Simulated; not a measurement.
The same path of CH₄AlCl₃ (9 atoms, charge 0, multiplicity 1) was run 3 times with different band settings. Lost on the way: Al1–C2, H5–Cl6. Made: C2–H5.

Theory: RKS B3LYP-D4/def2-SVP.

Relaxed end points:

```xyz
9
Properties=species:S:1:pos:R:3
Al -0.944 0.278 -0.273
C 0.274 -1.140 0.260
Cl -1.444 0.546 -2.313
Cl -2.286 1.120 1.131
H 1.900 1.350 0.209
Cl 0.967 2.189 -0.118
H 1.107 -1.263 -0.453
H 0.688 -0.975 1.269
H -0.263 -2.104 0.290
```

```xyz
9
Properties=species:S:1:pos:R:3
Al -0.923 1.198 -0.438
C 0.784 -1.021 0.376
Cl -1.642 0.297 -2.187
Cl -1.995 0.994 1.347
H 1.143 0.021 0.374
Cl 0.590 2.640 -0.577
H 1.642 -1.658 0.120
H 0.395 -1.274 1.370
H 0.006 -1.197 -0.384
```

Common settings: spring 5.0 eV/Å²; start path through a guess of the saddle point; force threshold 0.05 eV/Å; iteration limit 60; end points relaxed.

| run | movable images | climbing image | optimiser |
| --- | --- | --- | --- |
| 1 | 7 | yes | quadratic models (default) |
| 2 | 1 | yes | quadratic models (default) |
| 3 | 7 | from the first iteration | lbfgs |

Question: What does each run give, and how far can it be trusted?

Answer: Run 1: converged after 7 iterations, highest image 0.394 eV above the first end. A vibrational analysis at the climbing image gives 2 clearly imaginary modes (760i, 84i cm⁻¹): a point of higher order, so a lower path passes nearby.
Run 2: converged after 11 iterations, highest image 0.396 eV above the first end. Neighbouring images differ by up to 1.8 eV, so the band resolves the path poorly. Another band between the same ends (7 images) ends at a top of the same energy, where a vibrational analysis finds 2 clearly imaginary modes. So few images can step over the top or miss a turn of the path.
Run 3: converged after 56 iterations, highest image 0.395 eV above the first end. Another band between the same ends (7 images) ends at a top of the same energy, where a vibrational analysis finds 2 clearly imaginary modes.
The orbitals stay closed-shell, which can raise the energy where a bond breaks towards radicals; this wasn't checked here.

Wall time of the runs: B3LYP-D4/def2-SVP relaxation (2 runs, 9 atoms), 36 to 37 s each; B3LYP-D4/def2-SVP vibrational analysis, 1.7 min; B3LYP-D4/def2-SVP path search (3 runs, 9 atoms), 40 s to 17 min each. They ran on 2 threads of Arm Neoverse V1. Launch command: `dft run input.yaml --threads 2 --pin off --max-ram 3072MiB --backend cpu --events-out ev --progress --plain --runs-dir out`. The times give a sense of scale, and aren't a controlled comparison. The hosts were shared, so the times are rough. The program was a development build.
